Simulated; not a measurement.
Program: an electronic-structure code.

The input (input.yaml):

```yaml
crystal:
  lattice:
    - [0.0, 5.43, 5.43]
    - [5.43, 0.0, 5.43]
    - [5.43, 5.43, 0.0]
  atoms:
    - { symbol: Si, position: [-0.00296387, 0.00280166, 0.00323232] }
    - { symbol: Si, position: [0.12628612, 0.12456448, 0.1245743] }
    - { symbol: Si, position: [-0.00296797, 0.00279476, 0.49693283] }
    - { symbol: Si, position: [0.1232266, 0.13037835, 0.623199] }
    - { symbol: Si, position: [-0.00310192, 0.49700783, 0.00303963] }
    - { symbol: Si, position: [0.12264915, 0.62267713, 0.13206241] }
    - { symbol: Si, position: [-0.00019804, 0.49897488, 0.50058321] }
    - { symbol: Si, position: [0.12262881, 0.62265613, 0.62259315] }
    - { symbol: Si, position: [0.50003701, 0.00019309, -0.0001098] }
    - { symbol: Si, position: [0.62463583, 0.1246358, 0.12463839] }
    - { symbol: Si, position: [0.50312683, 0.00290192, 0.49698921] }
    - { symbol: Si, position: [0.62463133, 0.12463084, 0.62610332] }
    - { symbol: Si, position: [0.50292164, 0.49708329, 0.00312719] }
    - { symbol: Si, position: [0.62449967, 0.62648011, 0.12450952] }
    - { symbol: Si, position: [0.50291581, 0.49707818, 0.49686981] }
    - { symbol: Si, position: [0.63124494, 0.62295623, 0.62290064] }
    - { symbol: Si, position: [0.24977276, 0.74889123, 0.75063586] }
basis:
  ecutwfc: 420.0
kpoints:
  mp_grid: { grid: [2, 2, 2] }
hamiltonian:
  xc: pbe
  dispersion: d3bj
  pseudopotentials: { kind: paw, paw: { folder: soft_1 } }
scf:
  occupations: { method: gaussian, width: 0.05 }
  lower_state_search: "off"
  max_iter: 88
neb:
  images: 1
  f_tol: 0.05
  max_iterations: 8
  order_check: false
  final_atoms:
    - { symbol: Si, position: [0.00020505, -0.00121566, 0.00055945] }
    - { symbol: Si, position: [0.12128369, 0.1281073, 0.12247587] }
    - { symbol: Si, position: [-0.0079954, 0.00275571, 0.50273593] }
    - { symbol: Si, position: [0.12133835, 0.12824435, 0.62824827] }
    - { symbol: Si, position: [0.00019639, 0.50044607, 0.00043874] }
    - { symbol: Si, position: [0.12514439, 0.62490634, 0.12491927] }
    - { symbol: Si, position: [0.0002028, 0.50055719, 0.49879834] }
    - { symbol: Si, position: [0.12127508, 0.62250212, 0.62810049] }
    - { symbol: Si, position: [0.50158667, 0.00206532, -0.00564002] }
    - { symbol: Si, position: [0.62794281, 0.12800005, 0.12220871] }
    - { symbol: Si, position: [0.50173403, 0.00236854, 0.50236013] }
    - { symbol: Si, position: [0.62351521, 0.1258069, 0.62572614] }
    - { symbol: Si, position: [0.49905334, 0.50031842, 0.00031784] }
    - { symbol: Si, position: [0.62797836, 0.62199938, 0.12196463] }
    - { symbol: Si, position: [0.50156794, 0.49444566, 0.50202783] }
    - { symbol: Si, position: [0.62794379, 0.62222342, 0.62800441] }
    - { symbol: Si, position: [0.37359521, 0.87576391, 0.37568661] }
  n_images: 5
```

Run as:

```bash
$ dft run input.yaml --threads 1 --pin off --max-ram 3072MiB --backend cpu --events-out ev --progress --plain --runs-dir out
```

**Question.** Does this input run?

**Answer.** The program refused the input.

```
Error: YAML parse error: error: line 59 column 3: unknown field `n_images`, expected one of images, spring, climbing, order_check, relax_end_points, f_tol, exx_force_gate, max_iterations, max_displacement, density_extrapolation, optimiser, initial_path, freeze_fraction, magnetization_jump, magnetization_bend, levels_near_fermi, parallel_images, constraints, final_atoms
  --> <input>:59:3
   |
57 |     - { symbol: Si, position: [0.62794379, 0.62222342, 0.62800441] …
58 |     - { symbol: Si, position: [0.37359521, 0.87576391, 0.37568661] …
59 |   n_images: 5
   |   ^ unknown field `n_images`, expected one of images, spring, climbing, order_check, relax_end_points, f_tol, exx_force_gate, max_iterations, max_displacement, density_extrapolation, optimiser, initial_path, freeze_fraction, magnetization_jump, magnetization_bend, levels_near_fermi, parallel_images, constraints, final_atoms
60 | checkpoint: { write: ck, compress: false, write_wavefunctions: fals…
```

The PBE-D3(BJ) path search behind this (17 atoms in its input) lasted 0.03 s of wall time on one thread of Arm Neoverse N1. The host was shared with other jobs. The program was a development build.
